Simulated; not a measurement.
Program: an electronic-structure code. Geometries: PBE0-D4/def2-TZVP. ΔE: electronic, gas phase. CCSD(T)/CBS is the MP2 limit (def2-TZVPP, def2-QZVPP) plus CCSD(T) − MP2 in def2-TZVPP, frozen cores. For Ge outer-core shells are correlated without core-valence functions, which leaves a few kJ/mol of doubt a bond. Scalar relativity is left out up to krypton. Each species was taken in one conformer, which may not be the lowest.

`[CH3][GeH]([F])[SiH2]F` + `OC1BC1` → `OC1([SiH2]F)BC1` + `[CH3][GeH2][F]`  (formal exchange of groups at the Si–Ge bond)

| species | CCSD(T)/CBS(def2) energy (Eh) |
| --- | --- |
| `[CH3][GeH]([F])[SiH2]F` | -2606.54416 |
| `OC1BC1` | -178.99893 |
| `OC1([SiH2]F)BC1` | -568.54506 |
| `[CH3][GeH2][F]` | -2217.00316 |

Work out ΔE.

ΔE = (-568.54506) + (-2217.00316) − (-2606.54416) − (-178.99893) = -0.00513 Eh = -3.2 kcal/mol.

Largest T1 diagnostic among the species: 0.013.

In def2-TZVPP, CCSD(T) changes the Hartree–Fock value by −1.3 kcal/mol (the triples alone add −0.5 kcal/mol) and MP2 changes it by −2.5 kcal/mol. The D4 term adds −0.9 kcal/mol with B3LYP and −0.4 kcal/mol with PBE0; it sums over pairs of atoms, weighted by their polarisabilities, and B3LYP, whose exchange is more repulsive, gets the larger term.

B3LYP here is the variant with VWN-RPA as its local correlation; programs differ in this.

Wall times of runs on species here (8 to 12 atoms): PBE0-D4/def2-TZVPP single point (4 runs), 2.1 to 5.5 s each on 2 to 4 threads; PBE0-D4/def2-TZVP vibrational analysis (2 runs), 66 s to 1.7 min each on 2 threads. They ran on AMD EPYC 7R13 or Arm Neoverse V1 (where recorded). Some hosts were shared, and the program was a development build.
